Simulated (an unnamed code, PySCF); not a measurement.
C2H7AlO, SMILES [CH3][Al]([CH3])[OH] (connectivity only; charge and spin as stated), charge +1, multiplicity 2. Atoms are numbered in the order given.

```xyz
11

Al     0.0795    -0.1980     0.2175
C     -1.5669    -1.1630    -0.1363
H     -1.6014    -1.4943    -1.1849
H     -2.4405    -0.5325     0.0867
H     -1.5408    -2.0346     0.5401
C     -0.0234     1.5074    -1.1221
H      0.9154     1.2688    -1.6462
H      0.0314     2.2596    -0.3195
H     -0.9499     1.4610    -1.7044
O      1.4495    -0.1867     1.1007
H      2.2284    -0.2385     1.6509
```
Charge +1, spin multiplicity 2.

The structure is a stationary point at ωB97X-D3(BJ)/def2-SVP. The spin state was assumed, not searched. The isomer is the one that the SMILES or the coordinates give; other isomers of the formula were not compared. The values are those of a single conformer.

Two levels are set side by side: PBE-D3(BJ)/def2-SVP (unnamed code) and ωB97X-D3(BJ)/def2-SVP (PySCF). Each level has its own optimised geometry; the coordinates shown are those of the second. Differences are taken from unrounded values.

```tsv
quantity	ωB97X-D3(BJ)	PBE-D3(BJ)	PBE-D3(BJ) minus ωB97X-D3(BJ)
mean bond length (Å)	1.330	1.332	0.002
bond Al1–C2 (Å)	1.941	2.024	0.083
bond Al1–C6 (Å)	2.171	2.026	-0.145
bond Al1–O10 (Å)	1.630	1.654	0.024
bond C2–H3 (Å)	1.100	1.107	0.007
bond C2–H4 (Å)	1.100	1.107	0.007
bond C2–H5 (Å)	1.104	1.109	0.005
bond C6–H7 (Å)	1.101	1.110	0.008
bond C6–H8 (Å)	1.101	1.110	0.008
bond C6–H9 (Å)	1.095	1.104	0.009
bond O10–H11 (Å)	0.955	0.965	0.010
```
